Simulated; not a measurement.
A small benchmark: atomisation enthalpy at 298 K

10 molecules without hydrogen; the atomisation enthalpy at 298 K in kJ/mol, computed less measured. Shapes, held fixed at every level: PBE0-D4/def2-TZVP. Thermal terms are harmonic and unscaled (PBE0-D4/def2-TZVP); the spin-orbit lowering of the free atoms is taken from their spectra. Programs: an electronic-structure code. Measured values: Active Thermochemical Tables, CRC Handbook of Chemistry and Physics, NIST-JANAF tables.

Levels: A = wB97M-V/def2-TZVPP; B = MP2/def2-TZVPP; C = CCSD(T)/def2-TZVPP.

| molecule | from tabulated heats | A | B | C |
| --- | --- | --- | --- | --- |
| I2 (iodine) | 151 | -33 | -17 | -36 |
| BBrF2 (SMILES FB(F)Br) | 1661 | 0 | +54 | -45 |
| BiCl3 (SMILES [Cl][Bi]([Cl])[Cl]) | 837 | +82 | +63 | +13 |
| SO3 (sulfur trioxide) | 1420 | -13 | +49 | -102 |
| CBrCl2F (bromodichlorofluoromethane) | 1391 | -1 | +30 | -75 |
| CBrF3 (SMILES FC(F)(F)Br) | 1719 | +4 | +51 | -63 |
| SiCl4 (SMILES Cl[Si](Cl)(Cl)Cl) | 1598 | +16 | +25 | -74 |
| SiF4 (silicon tetrafluoride) | 2382 | -32 | +55 | -80 |
| C2F3N (cyanotrifluoromethane) | 2640 | +15 | +66 | -96 |
| C2BrF5 (bromopentafluoroethane) | 3007 | +23 | +97 | -94 |

(1) Sum up the errors.

Answers

(1) 
```tsv
level	kind	mean error	mean absolute error	worst case
wB97M-V/def2-TZVPP	range-separated hybrid	+6.1	21.9	BiCl3
MP2/def2-TZVPP	perturbation theory	+47.3	50.7	C2BrF5
CCSD(T)/def2-TZVPP	coupled cluster or CI	-65.2	67.8	SO3
```

On this set wB97M-V/def2-TZVPP has the smallest mean absolute error and CCSD(T)/def2-TZVPP the largest. MP2/def2-TZVPP is too high in 9 of 10; CCSD(T)/def2-TZVPP is too low in 9 of 10. The heats of BiCl3, C2F3N, C2BrF5 come from older tables and can be uncertain by 10 kJ/mol or more. The molecules' own spin-orbit binding is left out, so errors for heavy halides read too negative. The tabulated values of BBrF2, SiF4 are in doubt (older tables, estimates, or at odds with other calculations) and kept here. Over the 8 molecules whose values aren't doubted the mean absolute errors are A 23.4; B 49.8; C 69.1. Correlated wave functions converge slowly with the basis. For atoms past krypton def2 sets carry core potentials with scalar relativity. Relativity is left out for Br. Outer-core shells of Bi, Br, I are correlated in most correlated rows, in sets that cover them unevenly. The set is small.

Wall time of the runs with 2 to 8 atoms in the input: wB97M-V/def2-TZVPP single point (10 runs), 1.8 to 22 s each on 2 to 4 threads; CCSD(T)/def2-TZVPP single point (10 runs), 1.9 s to 1.7 min each on 2 to 4 threads, plus one NVIDIA H100 GPU for one of the runs; PBE0-D4/def2-TZVP vibrational analysis (10 runs), 3.5 to 97 s each on 2 to 4 threads, plus one NVIDIA H100 GPU for one of the runs. They ran on 2 to 4 threads of various AMD EPYC and Arm Neoverse processors (where recorded), plus one NVIDIA H100 GPU for 2 of the runs. The times give a sense of scale, and aren't a controlled comparison. Some hosts and some GPUs were shared, and the program was a development build.
